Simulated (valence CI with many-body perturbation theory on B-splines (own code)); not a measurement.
## Md⁸⁷⁺: key properties

Calculated by configuration interaction combined with many-body perturbation theory (CI+MBPT): four valence electrons over a frozen Dirac-Fock core [Ne], radial functions for each j: 11 s, 11 p, 10 d, 8 f, 5 g, 2 h, with the one-electron correlation potential Σ1, the two-electron term Σ2, the three-electron term Σ3, Breit, model QED; selected CI, second order for the rest, scaled by the run's own slope (own B-spline code, finite nucleus).

The last digits are not significant, and no measured levels were compared; by estimate large intervals hold to a few tenths of a per cent, small ones and those within an open d or f shell to about a per cent. Among the levels kept, up to 630 cm⁻¹ of a level comes from second order outside the variational space, and about a tenth of that is noise between levels of different J, which matters for small intervals.

Levels are named by their leading jj configuration (3d3/2^4 stands for four electrons in 3d with j = 3/2), which in mixed levels can hold well under half, so a name can repeat and another be missing.

Rates and lifetimes use the calculated energies. Strong lines usually hold to 10 to 20 %, long lifetimes can be off by a factor of two.

Problem. What is the ground level?

Solution. (3s^2 3p1/2^2) J=0, composition 67 % 3s2.3p2 3P + 33 % 3s2.3p2 1S.

Problem. Where does the other parity begin?

Solution. At (3s 3p1/2^2 3p3/2) J=2, 1967.0 eV.

Problem. Name the longest-lived excited levels whose lifetime is computed, and their main decay.

Solution. (3s^2 3p1/2 3p3/2) J=2 at 1690.9 eV lives 471 ps, mostly by E2 to (3s^2 3p1/2^2) J=0.

Problem. What is the ionisation energy?

Solution. 14566 eV; NIST lists 14560 ± 250 eV (theoretical).

Problem. How well does LS coupling describe the low levels?

Solution. Among the lowest 20 levels the leading LS term, summed over configurations, holds 58 % on average. For single configurations the figures are 53 % in LS and 91 % in jj coupling. Terms mix most in the J = 2 level at 2687.5 eV, where the leading one holds 26 %.

The calculation behind this took 2.1 min of wall time on one thread of Arm Neoverse V1. The host was shared with other jobs.
